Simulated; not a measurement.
Reaction (cleavage of the Si–B bond): `C[SiH2]BBr` + `OB(O)S` → `C[SiH2]SB(O)O` + `BBr`

Computed with an electronic-structure code on PBE0-D4/def2-TZVP structures; ΔE is electronic, products minus reactants. CBS: MP2 limit from def2 TZ/QZ plus the TZ coupled-cluster correction, frozen cores. Functionals use def2-TZVPP. B3LYP here is the variant with VWN-RPA as its local correlation; programs differ in this. For Br outer-core shells are correlated without core-valence functions, which leaves a few kJ/mol of doubt a bond. Scalar relativity is left out up to krypton. Each species was taken in one conformer, which may not be the lowest.

Q: Is it downhill or uphill in electronic energy at CCSD(T)/CBS, and by how much? (Estimate.)

A: Computed: Downhill: ΔE = -0.89 eV.

Q: What do these levels give: ωB97X-V, ωB97M-V, B3LYP, SCS-MP2/def2-QZVPP, HF/CBS(def2), MP2/CBS(def2)? (Estimate.)

A: Computed: ωB97X-V -0.89, ωB97M-V -0.92, B3LYP -0.83, SCS-MP2/def2-QZVPP -0.96, HF/CBS(def2) -0.94, MP2/CBS(def2) -1.01 eV.

Largest T1 diagnostic among the species: 0.012.

From PBE to PBE0 (25 % exact exchange), in def2-TZVPP and without D4, ΔE moves by −0.06 eV. The D4 term adds −0.05 eV with B3LYP and −0.03 eV with PBE0; it sums over pairs of atoms, weighted by their polarisabilities, and B3LYP, whose exchange is more repulsive, gets the larger term.

Wall-clock times of runs on species here (4 to 13 atoms): PBE0-D4/def2-TZVPP single point (4 runs), 1.4 to 3.9 s each on 2 to 4 threads, plus one NVIDIA H100 GPU for one of the runs; PBE0-D4/def2-TZVP vibrational analysis (2 runs), 18 to 88 s each on 2 threads. They ran on AMD EPYC 7R13 or Intel Xeon at 2.6 GHz (where recorded). Some hosts and some GPUs were shared, and the program was a development build.
